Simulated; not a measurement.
The numbers below are computed, except where a source is named.
Neutral moscovium, configuration [Rn] 5f14 6d10 7s2 7p2 6f1 (a chosen configuration; the ground configuration is not known). Level of theory: Dirac Kohn-Sham, SOGGA, spin-unpolarised, spherical densities, finite nucleus; open shells are shared between the two j in proportion to 2j + 1; Fermi nuclear charge, rms radius 6.1 fm (estimated from 0.836 A^(1/3) + 0.57 fm) (a radial shooting solver on a logarithmic mesh with Libxc functionals).

Spin-orbit splittings of the eigenvalues, e(l+1/2) - e(l-1/2), with zeta = 2 splitting/(2l+1) and mean radii in bohr:

| shell | occ. | splitting (eV) | zeta (eV) | <r> j=l-1/2 | <r> j=l+1/2 |
|---|---|---|---|---|---|
| 2p | 6 | 12640 | 8428 | 0.02928 | 0.04325 |
| 3p | 6 | 3071 | 2047 | 0.09359 | 0.1185 |
| 3d | 10 | 505.8 | 202.3 | 0.1008 | 0.1074 |
| 4p | 6 | 882.7 | 588.5 | 0.2133 | 0.2584 |
| 4d | 10 | 138.1 | 55.25 | 0.2494 | 0.2612 |
| 4f | 14 | 41.00 | 11.71 | 0.2401 | 0.2455 |
| 5p | 6 | 258.0 | 172.0 | 0.4352 | 0.5224 |
| 5d | 10 | 35.79 | 14.31 | 0.5489 | 0.5741 |
| 5f | 14 | 7.940 | 2.268 | 0.6503 | 0.6656 |
| 6p | 6 | 57.49 | 38.33 | 0.9146 | 1.136 |
| 6d | 10 | 4.970 | 1.988 | 1.414 | 1.513 |
| 6f | 1 | 0.00007035 | 0.00002010 | 17.22 | 17.23 |
| 7p | 2 | 6.152 | 4.101 | 2.399 | 3.220 |
| 7d | 0 | 0.1177 | 0.04707 | 6.858 | 7.450 |

Time and hardware: the run behind this took 0.34 s of wall time on one thread (processor not recorded).
